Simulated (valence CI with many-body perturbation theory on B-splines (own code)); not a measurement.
**E1 transitions of Ac84+**

Computed by relativistic CI+MBPT: three valence electrons over a frozen Dirac-Fock core [He], a basis of 11 s, 11 p, 10 d, 8 f, 5 g, 2 h functions for each j, with the one-electron correlation potential Σ1, the two-electron term Σ2, the three-electron term Σ3, Breit, model QED; selected CI, second order for the rest, scaled by the run's own slope (own B-spline code, finite nucleus).

The last digits are not significant, and no measured levels were compared; by estimate large intervals hold to a few tenths of a per cent, small ones and those within an open d or f shell to about a per cent.

Lines 151 to 200 of 587 in falling wavelength, among levels below 208600 × 10³ cm⁻¹, chosen from the strongest by gf and those to the six lowest levels. Wavelengths and rates use the calculated energies. Electric multipoles are in the length gauge with retardation, E1 and E2 with the static RPA response of the core. Weak lines are less certain than strong ones. Lines between different terms over intervals too small for the method are left out, as are lines whose strength nearly cancels. The highest levels of a list are the least certain.

Levels are named by their leading jj configuration (3d3/2^4 stands for four electrons in 3d with j = 3/2), which in mixed levels can hold well under half, so a name can repeat and another be missing. Letters in brackets count levels of one name in rising energy.

| λ vac (nm) | Upper | Lower | A (s⁻¹) | S (a.u.) with core polarisation | S without |
| --- | --- | --- | --- | --- | --- |
| 0.5688 | (2s 2p1/2 5p3/2) J=3/2 [a] | (2s 2p1/2 4d5/2) J=5/2 [a] | 1.33e+13 | 4.85e-03 | 4.85e-03 |
| 0.5686 | (2s^2 5p3/2) J=3/2 | (2s^2 4d5/2) J=5/2 | 1.36e+13 | 4.93e-03 | 4.93e-03 |
| 0.5683 | (2s 2p1/2 5p3/2) J=5/2 | (2s 2p1/2 4d5/2) J=7/2 | 1.19e+13 | 6.45e-03 | 6.45e-03 |
| 0.5589 | (2s 2p1/2 5g7/2) J=5/2 | (2s 2p1/2 4f7/2) J=5/2 | 6.89e+12 | 3.56e-03 | 3.56e-03 |
| 0.5587 | (2s 2p1/2 5g7/2) J=7/2 [b] | (2s 2p1/2 4f7/2) J=7/2 [b] | 6.61e+12 | 4.55e-03 | 4.55e-03 |
| 0.5587 | (2p1/2^2 5g7/2) J=7/2 | (2p1/2^2 4f7/2) J=7/2 | 7.80e+12 | 5.37e-03 | 5.37e-03 |
| 0.5587 | (2s 2p1/2 5g7/2) J=7/2 [a] | (2s 2p1/2 4f7/2) J=7/2 [a] | 7.77e+12 | 5.35e-03 | 5.35e-03 |
| 0.5586 | (2s^2 5g7/2) J=7/2 | (2s^2 4f7/2) J=7/2 | 7.77e+12 | 5.35e-03 | 5.35e-03 |
| 0.5585 | (2s 2p1/2 5g7/2) J=9/2 | (2s 2p1/2 4f7/2) J=9/2 | 7.42e+12 | 6.37e-03 | 6.37e-03 |
| 0.5550 | (2s 2p1/2 5g9/2) J=7/2 | (2s 2p1/2 4f7/2) J=5/2 | 2.08e+14 | 1.40e-01 | 1.40e-01 |
| 0.5549 | (2s 2p1/2 5g9/2) J=9/2 [b] | (2s 2p1/2 4f7/2) J=7/2 [b] | 2.10e+14 | 1.77e-01 | 1.77e-01 |
| 0.5549 | (2s 2p1/2 5g9/2) J=7/2 | (2s 2p1/2 4f7/2) J=7/2 [b] | 1.38e+13 | 9.31e-03 | 9.31e-03 |
| 0.5548 | (2s 2p1/2 5g9/2) J=9/2 [a] | (2s 2p1/2 4f7/2) J=7/2 [a] | 2.21e+14 | 1.86e-01 | 1.86e-01 |
| 0.5548 | (2s^2 5g9/2) J=9/2 | (2s^2 4f7/2) J=7/2 | 2.21e+14 | 1.86e-01 | 1.86e-01 |
| 0.5546 | (2s 2p1/2 5g9/2) J=11/2 | (2s 2p1/2 4f7/2) J=9/2 | 2.21e+14 | 2.23e-01 | 2.23e-01 |
| 0.5546 | (2s 2p1/2 5g9/2) J=9/2 [b] | (2s 2p1/2 4f7/2) J=9/2 | 1.11e+13 | 9.30e-03 | 9.30e-03 |
| 0.5508 | (2p1/2^2 5f5/2) J=5/2 | (2p1/2^2 4d5/2) J=5/2 | 9.15e+12 | 4.53e-03 | 4.53e-03 |
| 0.5499 | (2s 2p1/2 5f5/2) J=5/2 [a] | (2s 2p1/2 4d5/2) J=5/2 [a] | 9.01e+12 | 4.44e-03 | 4.44e-03 |
| 0.5494 | (2s 2p1/2 5f5/2) J=7/2 | (2s 2p1/2 4d5/2) J=7/2 | 8.61e+12 | 5.64e-03 | 5.64e-03 |
| 0.5491 | (2s^2 5f5/2) J=5/2 | (2s^2 4d5/2) J=5/2 | 9.08e+12 | 4.45e-03 | 4.45e-03 |
| 0.5463 | (2s 2p1/2 5g7/2) J=5/2 | (2s 2p1/2 4f5/2) J=3/2 | 1.94e+14 | 9.38e-02 | 9.38e-02 |
| 0.5462 | (2s 2p1/2 5g7/2) J=7/2 [b] | (2s 2p1/2 4f5/2) J=5/2 [b] | 2.00e+14 | 1.29e-01 | 1.29e-01 |
| 0.5461 | (2s 2p1/2 5g7/2) J=5/2 | (2s 2p1/2 4f5/2) J=5/2 [b] | 2.42e+13 | 1.17e-02 | 1.17e-02 |
| 0.5461 | (2s 2p1/2 5g7/2) J=7/2 [a] | (2s 2p1/2 4f5/2) J=5/2 [a] | 2.18e+14 | 1.40e-01 | 1.40e-01 |
| 0.5461 | (2s^2 5g7/2) J=7/2 | (2s^2 4f5/2) J=5/2 | 2.17e+14 | 1.40e-01 | 1.40e-01 |
| 0.5461 | (2p1/2^2 5g7/2) J=7/2 | (2p1/2^2 4f5/2) J=5/2 | 2.18e+14 | 1.40e-01 | 1.40e-01 |
| 0.5459 | (2s 2p1/2 5g7/2) J=9/2 | (2s 2p1/2 4f5/2) J=7/2 | 2.17e+14 | 1.74e-01 | 1.74e-01 |
| 0.5459 | (2s 2p1/2 5g7/2) J=7/2 [b] | (2s 2p1/2 4f5/2) J=7/2 | 1.82e+13 | 1.17e-02 | 1.17e-02 |
| 0.5443 | (2p1/2^2 5f7/2) J=7/2 | (2p1/2^2 4d5/2) J=5/2 | 1.35e+14 | 8.58e-02 | 8.58e-02 |
| 0.5442 | (2s 2p1/2 5f7/2) J=5/2 | (2s 2p1/2 4d5/2) J=3/2 | 1.20e+14 | 5.71e-02 | 5.71e-02 |
| 0.5439 | (2s 2p1/2 5f7/2) J=7/2 [b] | (2s 2p1/2 4d5/2) J=5/2 [b] | 1.23e+14 | 7.80e-02 | 7.80e-02 |
| 0.5438 | (2s 2p1/2 5f7/2) J=5/2 | (2s 2p1/2 4d5/2) J=5/2 [b] | 1.44e+13 | 6.85e-03 | 6.85e-03 |
| 0.5435 | (2s 2p1/2 5f7/2) J=7/2 [a] | (2s 2p1/2 4d5/2) J=5/2 [a] | 1.33e+14 | 8.44e-02 | 8.44e-02 |
| 0.5431 | (2s 2p1/2 5f7/2) J=9/2 | (2s 2p1/2 4d5/2) J=7/2 | 1.35e+14 | 1.06e-01 | 1.06e-01 |
| 0.5429 | (2s 2p1/2 5f7/2) J=7/2 [b] | (2s 2p1/2 4d5/2) J=7/2 | 1.09e+13 | 6.86e-03 | 6.86e-03 |
| 0.5427 | (2s^2 5f7/2) J=7/2 | (2s^2 4d5/2) J=5/2 | 1.34e+14 | 8.48e-02 | 8.48e-02 |
| 0.5336 | (2p1/2^2 5d3/2) J=3/2 | (2p1/2^2 4p3/2) J=3/2 | 1.38e+13 | 4.14e-03 | 4.14e-03 |
| 0.5328 | (2s 2p1/2 5d3/2) J=5/2 | (2s 2p1/2 4p3/2) J=5/2 | 1.22e+13 | 5.45e-03 | 5.45e-03 |
| 0.5327 | (2s 2p1/2 5d3/2) J=3/2 [a] | (2s 2p1/2 4p3/2) J=3/2 [a] | 1.36e+13 | 4.05e-03 | 4.05e-03 |
| 0.5318 | (2s^2 5d3/2) J=3/2 | (2s^2 4p3/2) J=3/2 | 1.36e+13 | 4.03e-03 | 4.03e-03 |
| 0.5254 | (2s 2p1/2 5f5/2) J=3/2 | (2s 2p1/2 4d3/2) J=1/2 | 9.34e+13 | 2.67e-02 | 2.67e-02 |
| 0.5246 | (2s 2p1/2 5f5/2) J=5/2 [b] | (2s 2p1/2 4d3/2) J=3/2 [b] | 1.04e+14 | 4.45e-02 | 4.45e-02 |
| 0.5245 | (2s 2p1/2 5f5/2) J=3/2 | (2s 2p1/2 4d3/2) J=3/2 [b] | 3.09e+13 | 8.81e-03 | 8.81e-03 |
| 0.5243 | (2p1/2^2 5f5/2) J=5/2 | (2p1/2^2 4d3/2) J=3/2 | 1.27e+14 | 5.43e-02 | 5.43e-02 |
| 0.5238 | (2s 2p1/2 5f5/2) J=5/2 [a] | (2s 2p1/2 4d3/2) J=3/2 [a] | 1.25e+14 | 5.30e-02 | 5.30e-02 |
| 0.5237 | (2s^2 5f5/2) J=5/2 | (2s^2 4d3/2) J=3/2 | 1.27e+14 | 5.40e-02 | 5.40e-02 |
| 0.5233 | (2s 2p1/2 5f5/2) J=7/2 | (2s 2p1/2 4d3/2) J=5/2 | 1.26e+14 | 7.12e-02 | 7.12e-02 |
| 0.5232 | (2s 2p1/2 5f5/2) J=5/2 [b] | (2s 2p1/2 4d3/2) J=5/2 | 2.11e+13 | 8.95e-03 | 8.95e-03 |
| 0.5204 | (2s 2p1/2 5d5/2) J=3/2 | (2s 2p1/2 4p3/2) J=1/2 | 5.34e+13 | 1.48e-02 | 1.48e-02 |
| 0.5204 | (2p1/2^2 5d5/2) J=5/2 | (2p1/2^2 4p3/2) J=3/2 | 7.34e+13 | 3.07e-02 | 3.07e-02 |

Cost: the run behind this took 33 s of wall time on one thread of AMD EPYC 9R45 (Zen 5). The host was shared with other jobs.
